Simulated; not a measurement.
Results of a calculation; reference values are marked as such.
All-electron atom: the einsteinium ion Es52+ in [Kr] 4d10 4f1 (the NIST ground configuration). Level of theory: scalar-relativistic Kohn-Sham, exchange-only LDA, spin-polarised, spherical densities, point nucleus; open shells are filled with parallel spins first (spin-orbit coupling, left out, can overturn this in heavy ions) (a radial shooting solver on a logarithmic mesh with Libxc functionals).

Normalised radial functions P(r) = r R(r), r in bohr:

```
   r/bohr * 4p down, o 4d down, + 4f down (the largest magnitude, 2.09, reaches the edge; | marks zero, & curves that meet)
  0.00117                             &
 0.001676                             &
 0.002403                             &*
 0.003417                             &*
 0.004897                             & *
 0.007019                             &   *
 0.009981                             &     *
  0.01431                             +o       *
   0.0205                             +  o        *
  0.02916                             +    o       *
  0.04179                             |+      * o
   0.0599                          *  |  +            o
  0.08517             *               |       +        o
   0.1221              *              |        o      +
    0.175                  o          |     *                 +
   0.2488  o                          |                          &
   0.3566      o                      |                  +   *
   0.5111                     o       |      &
   0.7268                            o|&
```

4p down: eigenvalue -3627.8 eV, 2 radial nodes at r = 0.0547, 0.160 bohr, <r> = 0.287 bohr, 90 % of the charge inside 0.411 bohr. 4d down: eigenvalue -3206.0 eV, 1 radial node at r = 0.146 bohr, <r> = 0.288 bohr, 90 % of the charge inside 0.420 bohr. 4f down (empty): eigenvalue -2831.0 eV, 0 radial nodes, <r> = 0.265 bohr, 90 % of the charge inside 0.393 bohr.

Timing: the run behind this took 0.24 s (wall time) on one thread (processor not recorded).
